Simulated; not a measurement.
All-electron atom: Se4+ in [Ar] 3d10 4s2.

Calculated with a radial shooting solver on a logarithmic mesh with Libxc functionals: scalar-relativistic Kohn-Sham, AM05, spin-polarised, spherical densities, point nucleus.

Energy parts (hartree):
part                       energy
total                 -2423.12886
kinetic                2472.12143
electron-nucleus      -5788.19287
Hartree                 976.29849
exchange-correlation    -83.35591

Orbitals (lengths in bohr, moments of r in powers of bohr; r(max) is where P^2 peaks):
| orbital | occ. | eigenvalue (hartree) | <1/r> | r(max) | <r> | <r^2> |
|---|---|---|---|---|---|---|
| 1s | 2 | -460.7667 | 34.52 | 0.02883 | 0.04413 | 0.002622 |
| 2s | 2 | -60.88782 | 7.623 | 0.1647 | 0.1962 | 0.04538 |
| 2p | 6 | -53.82076 | 7.470 | 0.1318 | 0.1712 | 0.03590 |
| 3s | 2 | -9.71035 | 2.488 | 0.5026 | 0.5743 | 0.3797 |
| 3p | 6 | -7.49872 | 2.338 | 0.5004 | 0.5890 | 0.4068 |
| 3d | 10 | -3.83640 | 2.045 | 0.4511 | 0.6235 | 0.4830 |
| 4s | 2 | -2.26779 | 0.8381 | 1.420 | 1.587 | 2.841 |
| 4p | 0 | -1.76560 | 0.7352 | 1.585 | 1.788 | 3.622 |
| 4d | 0 | -1.06847 | 0.5485 | 2.086 | 2.377 | 6.461 |

The highest occupied level is 4s at -61.710 eV. Summed over all electrons, <r^2> = 14.02 bohr^2, which gives a Langevin (diamagnetic) susceptibility term of -11.1 x 10^-6 cm^3/mol. For comparison, the ionisation energy in NIST's Atomic Spectra Database is 68.3 eV (semi-empirical). In exact Kohn-Sham theory the highest level is minus the ionisation energy, but local and semilocal functionals leave it too shallow, through self-interaction and a potential that decays too fast; potentials with the right tail come closer. The density falls to 0.001 e/bohr^3 at r = 2.93 bohr.

Run on one thread of a shared host, so times are rough (Arm Neoverse V2): 0.2 s of CPU time, 0.2 s wall, 15 iterations on 2476 mesh points.
